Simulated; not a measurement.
Correlation energies of CH3ClF2Si (`FC(F)([SiH3])Cl`) by basis set

Cartesian coordinates in Å:
```
F 1.8545 0.4801 -0.0632
C 0.6325 0.3095 -0.6033
F 0.7905 -0.4894 -1.6760
Si -0.6199 -0.4233 0.6634
Cl 0.0566 1.8972 -1.1777
H -0.7082 0.5310 1.7904
H -1.9142 -0.5688 -0.0384
H -0.0918 -1.7363 1.1048
```

The species carries charge 0 and has multiplicity 1. All single points use the PBE0-D4/def2-TZVP geometry. Frozen core, restricted reference. CBS rows extrapolate triple and quadruple zeta; past MP2 they add the triple-zeta difference.

```csv
basis,HF (Eh),MP2 corr.,CCSD corr.,(T),CCSD(T) total
def2-TZVPP,-987.03322,-0.97369,-1.01303,-0.03662,-988.08287
def2-QZVPP,-987.06532,-1.06248,–,–,–
CBS(def2),-987.06974,-1.12824,-1.16758,as TZ,-988.27394
```

Wall times of runs on this molecule (8 atoms): PBE0-D4/def2-TZVPP single point, 2.5 s; CCSD(T)/def2-TZVPP single point, 96 s. They ran on 4 threads of Arm Neoverse V1. The hosts were shared with other jobs. The program was a development build.
